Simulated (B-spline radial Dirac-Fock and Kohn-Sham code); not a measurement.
Elastic scattering of 433 eV electrons by atomic hassium

Method: relativistic (Dirac) partial waves in the static field of the Dirac-Fock atom with Furness-McCarthy exchange, without polarisation or absorption potentials. Computed with a radial B-spline solver.

Input file task.json (cfg lists n, l and occupation; rrms is the nuclear radius in fm):

```json
{"items": [{
  "Z": 108,
  "q": 0,
  "cfg": [[1, 0, 2], [2, 0, 2], [2, 1, 6], [3, 0, 2], [3, 1, 6], [3, 2, 10], [4, 0, 2], [4, 1, 6], [4, 2, 10], [4, 3, 14], [5, 0, 2], [5, 1, 6], [5, 2, 10], [5, 3, 14], [6, 0, 2], [6, 1, 6], [6, 2, 6], [7, 0, 2]],
  "A": 269,
  "rrms": 5.9666,
  "do": "elastic",
  "energies": [[433.0, 0]],
  "theta": [0, 10, 20, 30, 40, 50, 60, 70, 80, 90, 100, 110, 120, 130, 140, 150, 160, 170, 180]
}]}
```

Launch: `python xray2_run.py task.json out`

| θ (°) | dσ/dΩ (a₀²/sr) | Sherman function |
| --- | --- | --- |
| 0 | 121 | 0.000 |
| 10 | 28.1 | -0.012 |
| 20 | 2.03 | -0.026 |
| 30 | 2.78 | 0.099 |
| 40 | 1.03 | 0.211 |
| 50 | 0.0258 | -0.995 |
| 60 | 0.779 | -0.171 |
| 70 | 0.974 | -0.073 |
| 80 | 0.283 | 0.011 |
| 90 | 0.0248 | -0.013 |
| 100 | 0.256 | -0.163 |
| 110 | 0.219 | -0.257 |
| 120 | 0.0597 | -0.537 |
| 130 | 0.199 | 0.012 |
| 140 | 0.270 | 0.068 |
| 150 | 0.0386 | 0.242 |
| 160 | 0.184 | -0.048 |
| 170 | 1.01 | -0.013 |
| 180 | 1.54 | 0.000 |

Q: What integrated cross sections go with this distribution?

A: The total elastic cross section is 14.1 a₀², the first transport cross section 3.74 a₀² and the second, weighted with (3/2) sin²θ, 5.11 a₀². The mean deflection is ⟨1 − cos θ⟩ = 0.265, and 8.9 % of the collisions scatter beyond 90°.

On this grid of angles the cross section has minima near 20°, 50°, 90°, 120°, 150°, from interference among the few low partial waves with large phase shifts.
